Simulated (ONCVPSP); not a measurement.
francium ONCV: all-electron and pseudo phase curves

ONCVPSP 4.0.1 input, shortened (lines: element, Z, core and valence counts, functional; n l f; lmax; l rc ep ncon nbas qcut; lloc lpopt rc5 dvloc0; l nproj debl; icmod fcfact rcfact), PBEsol, scalar-relativistic:

```
  Fr 87.00   14    2  -116133      upf
    1    0    2.00
    2    0    2.00
    2    1    6.00
    3    0    2.00
    3    1    6.00
    3    2   10.00
    4    0    2.00
    4    1    6.00
    4    2   10.00
    4    3   14.00
    5    0    2.00
    5    1    6.00
    5    2   10.00
    6    0    2.00
    6    1    6.00
    7    0    1.00
    2
    0    4.00    0.00    4    8    1.40
    1    2.10    0.00    4    7    3.60
    2    4.30    0.12    4    7    2.40
    4    5    1.30   -1.00
    0    1    0.40
    1    2    2.50
    2    2    3.10
    3    4.00    1.00
```

In the d channel the program set the typed energies aside and used 0.050, 3.150 Ha.

The phase is arctan(r·R′/R) of the radial function R(r), unwrapped; energies in Ha, scanned from -2 to 5 Ha. A pole is an energy at which the radial function vanishes at the test radius. The pseudo phase is shifted by a multiple of π to meet the all-electron one at the reference energy, and phase errors are pseudo minus all-electron; the curves can meet again beyond the range given. Levels narrower than the energy grid can be missing from the lists of poles. Where the grid stepped over a known ghost or core level, its pole and its step of π were put in at the level’s energy.

```json
{"channel": "s", "radius (bohr)": "4.05", "reference energy (Ha)": "-0.08", "poles, all-electron": "-1.04, 0.57, 2.67", "poles, pseudo": "0.39, 1.34, 3.69", "unbroken range about the reference energy with phases within 0.05 rad": "-1.0 to 0.3", "phase error 1 Ha above the reference energy (rad)": "-2.834"}
{"channel": "p", "radius (bohr)": "2.14", "reference energy (Ha)": "-0.45", "poles, all-electron": "1.20", "poles, pseudo": "0.33, 1.20", "unbroken range about the reference energy with phases within 0.05 rad": "below 0.3", "phase error 1 Ha above the reference energy (rad)": "-3.139"}
{"channel": "d", "radius (bohr)": "4.35", "reference energy (Ha)": "0.05", "poles, all-electron": "0.24, 1.55, 3.60", "poles, pseudo": "-0.23, 0.32, 3.85", "unbroken range about the reference energy with phases within 0.05 rad": "0.0 to 0.2", "phase error 1 Ha above the reference energy (rad)": "+2.668"}
```

Note: ghosts flagged at negative energy: s at -301.9 eV, s at -66.9 eV, d at -6.3 eV (a further GHOST(-) flag falls on a real empty level of the atom); GHOST(+) flagged for p at 9.3 eV, d at 86.2 eV. A true bound ghost makes a file unfit for plane-wave use.

Phases in the d channel:

```tsv
E (Ha)	all-electron	pseudo
-1.98	1.440	4.585
-1.62	1.423	4.570
-1.26	1.400	4.550
-0.90	1.361	4.515
-0.54	1.276	4.440
-0.18	0.847	1.043
0.18	-1.485	-1.457
0.54	-1.945	-1.666
0.90	-4.327	-1.785
1.26	-4.631	-2.008
1.62	-4.729	-3.078
1.98	-4.834	-4.275
2.34	-5.415	-4.507
2.70	-7.630	-4.595
3.06	-7.778	-4.643
3.42	-7.834	-4.677
3.78	-7.875	-4.707
4.14	-7.925	-4.743
4.50	-8.048	-4.825
4.86	-10.130	-7.276
```

Run time: the ONCVPSP run behind this took 4.5 s of wall time on one thread (processor not recorded).
